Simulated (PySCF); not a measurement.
# [Mo(CN)6]3-: what the settings change

The complex [Mo(CN)6]3- (charge -3) contains Mo(III), shell d3. The structure is a PBE0-D3(BJ)/def2-SVP, IEF-PCM water geometry optimised for multiplicity 4; coordination octahedral, point group Oh, metal–donor distances 2.17 Å.

The d shell alone is too small an active space for [Mo(CN)6]3- (an active orbital has only 0.55 squared overlap with the free ion's shell): its levels, fitted parameters, g values and moments show what this model gives and aren't sound predictions.

```
13

Mo    0.000    0.000    0.000
C     0.000    2.174    0.000
N     0.000    3.344    0.000
C     0.000   -2.174    0.000
N     0.000   -3.344    0.000
C     0.000    0.000    2.174
N     0.000    0.000    3.344
C     0.000    0.000   -2.174
N     0.000    0.000   -3.344
C     2.174    0.000    0.000
N     3.344    0.000    0.000
C    -2.174    0.000    0.000
N    -3.344    0.000    0.000
```

Method (PySCF 2.14, density fitting): CASSCF(3,5) with orbitals averaged over all microstates of the shell, strongly contracted NEVPT2 on the averaged canonical orbitals; basis x2c-TZVPall on the metal, x2c-SVPall elsewhere; spin-free X2C; IEF-PCM water; spin-orbit coupling by state interaction with the mean-field operator over all roots.

Base run: NEVPT2 ground state 4A2g, next 2Eg at 10202, then 2T1g at 10584 cm⁻¹, 10Dq(CASSCF) 41031, B(CASSCF) 565, ζ 630 cm⁻¹, g 1.978 1.978 1.978, μeff(300 K) 3.83 μB.

Task: What happens with orbitals averaged over the highest spin alone?

Result: NEVPT2 ground state 4A2g, next 2Eg at 10426, then 2T1g at 10803 cm⁻¹, 10Dq(CASSCF) 40966, B(CASSCF) 589, ζ 648 cm⁻¹, g 1.976 1.976 1.976, μeff(300 K) 3.83 μB.

NEVPT2 on the d shell alone tends to put d–d bands too high for such charged or covalently bound ions.

Two timed runs behind this (inputs of 13 atoms) took 49 s of wall time each, on one thread of Arm Neoverse V1. The hosts were shared with other jobs.
